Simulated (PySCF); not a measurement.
The aim was a calculation of cesium atom (Cs), doublet (core potentials on Cs) with M062X/def2-SVP (PySCF).

Input for PySCF:
```python
from pyscf import gto, scf, dft

mol = gto.M(
    atom='''
Cs    0.000000    0.000000    0.000000
''',
    basis='def2-svp',
    ecp={'Cs': 'def2-svp'},
    charge=0,
    spin=1,
    verbose=4,
)

mf = dft.UKS(mol)
mf.xc = 'm062x'
mf.kernel
print('E =', mf.e_tot)
```

Output, abridged:

```
PySCF version 2.14.0

[INPUT] verbose = 4
[INPUT] num. atoms = 1
[INPUT] num. electrons = 9
[INPUT] charge = 0
[INPUT] spin (= nelec alpha-beta = 2S) = 1
[INPUT] symmetry False subgroup None
[INPUT] Mole.unit = angstrom
[INPUT] Symbol           X                Y                Z      unit          X                Y                Z       unit  Magmom
[INPUT]  1 Cs     0.000000000000   0.000000000000   0.000000000000 AA    0.000000000000   0.000000000000   0.000000000000 Bohr   0.0

nuclear repulsion = 0
number of shells = 10
number of NR pGTOs = 35
number of NR cGTOs = 24
basis = def2-svp
ecp = {'Cs': 'def2-svp'}
E = 0
```

Task: Diagnose this run.

Result: mf.kernel was named but not called. No SCF is run; the script ends without an error and prints an energy of 0. Mend: mf.kernel().
```diff
 mf.xc = 'm062x'
-mf.kernel
-print('E =', mf.e_tot)
+mf.kernel()
```
The mended run converges to -20.07508 Eh.
